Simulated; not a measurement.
The aim was a calculation of C4H5 (SMILES [CH-]1[C@@H]2C[C@H]12), charge -1, singlet, at a GFN2-xTB geometry (a gas-phase anion, which may not be bound at this level) with MP2/6-31G.

The program was given this input:
Input:
```yaml
crystal:
  periodic: [false, false, false]
  atoms:
    - {symbol: C, position_ang: [-0.01348128, 1.18155902, 0.44895058]}
    - {symbol: C, position_ang: [0.00640291, -1.09047136, 0.32460397]}
    - {symbol: C, position_ang: [0.75400431, 0.06221722, -0.26521490]}
    - {symbol: C, position_ang: [-0.75049844, 0.04972316, -0.27751056]}
    - {symbol: H, position_ang: [-0.01520664, 2.09591209, -0.26903994]}
    - {symbol: H, position_ang: [-0.00145211, -1.21255464, 1.40980063]}
    - {symbol: H, position_ang: [0.01870869, -2.05397794, -0.20208349]}
    - {symbol: H, position_ang: [1.39180994, -0.01229614, -1.15053042]}
    - {symbol: H, position_ang: [-1.37242485, -0.03525157, -1.17312134]}
basis:
  gaussian:
    orbitals: 6-31G
total_charge: -1
magnetization: {spin_polarized: false}
correlation: {method: mp2}
kpoints:
  mp_grid: {grid: [1, 1, 1]}
```

What the program printed (banner, timings and long lists left out):

```
Error: invalid value for `basis.gaussian`: such a run doesn't read kpoints; remove what it names
```

Problem. Diagnose this run.

Solution. A plane-wave key was typed in a Gaussian-basis run. The program stops before any SCF cycle: `Error: invalid value for 'basis.gaussian': such a run doesn't read kpoints; remove what it names`. Mend: drop it.
```diff
 correlation: {method: mp2}
-kpoints:
-  mp_grid: {grid: [1, 1, 1]}
```
The mended run converges to -154.43468 Eh.
